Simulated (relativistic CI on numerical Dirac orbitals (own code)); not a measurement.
One change at a time: Pu VIII

Base calculation: Dirac-Coulomb-Breit CI, separate exchange-only KLI orbitals for each configuration, a model potential for QED, unscaled Slater integrals.

CI space (outside the closed core [Xe] 4f14 5d10): 5f3.6s2.6p4, 5f.6s2.6p6, 5f5.6s2.6p2, 5f2.6s2.6p5, 5f.6s2.6p4.6d2, 5f3.6s.6p5, 5f2.6s2.6p4.6d, 5f.6s2.6p5.6d, 5f3.6p6, 5f2.6s2.6p4.7s, 5f.6s2.6p5.7s, 5f2.6s.6p6, 5f2.6s2.6p4.5g, 5f.6s2.6p5.7p, 5f.6s2.6p4.7s2, 5f.6s2.6p5.6f, 5f.6s2.6p5.5g. The list is cut by size and lacks configurations that can hold low levels.

Variants: (1) valence Slater integrals scaled by 0.9. Shifts of the energy above 5f.6s2.6p6 2F°_5/2, in cm⁻¹, for the lowest level and the first level of each name with at least 55 % of one term (blank where a level changes its place among those of its configuration and J or its character, or is not in the variant):

| Level | Base | Δ(1) |
| --- | --- | --- |
| 5f.6s2.6p6 2F°_5/2 | 0.0 | 0.0 |
| 5f.6s2.6p6 2F°_7/2 | 10675.9 | +15.7 |
| 5f2.6s2.6p5 4G°_5/2 | 62014.0 | -153.5 |
| 5f2.6s2.6p5 4G°_7/2 | 67352.8 | -437.5 |
| 5f2.6s2.6p5 4D°_1/2 | 76764.5 | -1141.9 |
| 5f2.6s2.6p5 4I°_13/2 | 78844.9 | -1018.0 |
| 5f2.6s2.6p5 4G°_11/2 | 81109.3 | -941.9 |
| 5f2.6s2.6p5 4I°_15/2 | 84284.2 | -1020.8 |
| 5f2.6s2.6p5 2H°_11/2 | 90961.5 | -1578.2 |
| 5f2.6s2.6p5 4H°_13/2 | 95515.1 | -1827.0 |
| 5f2.6s2.6p5 2K°_15/2 | 100396.0 | -2770.2 |
| 5f2.6s2.6p5 2F°_7/2 | 104932.2 | -2738.4 |
| 5f2.6s2.6p5 2I°_13/2 | 112650.4 | -3539.3 |
| 5f3.6s2.6p4 6H°_5/2 | 129145.0 | +1330.3 |

At this charge configurations can still be misplaced by up to about 7 % of their energy. Levels and lines within the n = 5 or 6 shells can be off by up to 10 % or somewhat more, and those that change n by about 2 %, since core polarisation is missing. Levels that differ in their count of f electrons can be misplaced by several ten thousand cm⁻¹, since the correlation energy of f electrons is missing or only estimated; rates across such gaps can be off by orders of magnitude. The computed lowest level isn't the tabulated ground level, which NIST ASD gives as 5f3 6p4 °.

Ionisation energy from the two ground configurations alone: base 104.26 eV; valence Slater integrals scaled by 0.9 104.237 eV. The NIST ASD value (theoretical) is 109 eV. The gap of more than 2 % comes from missing correlation, or from a tabulated value that is itself an estimate.

LS names give the leading component of a level, which can be under half, so a name can repeat, a term be missing and a line seem to break the LS rules.

Run times: of two timed runs behind this, the shorter took 15 s of wall time and the longer 16 s, on one thread (processor not recorded).
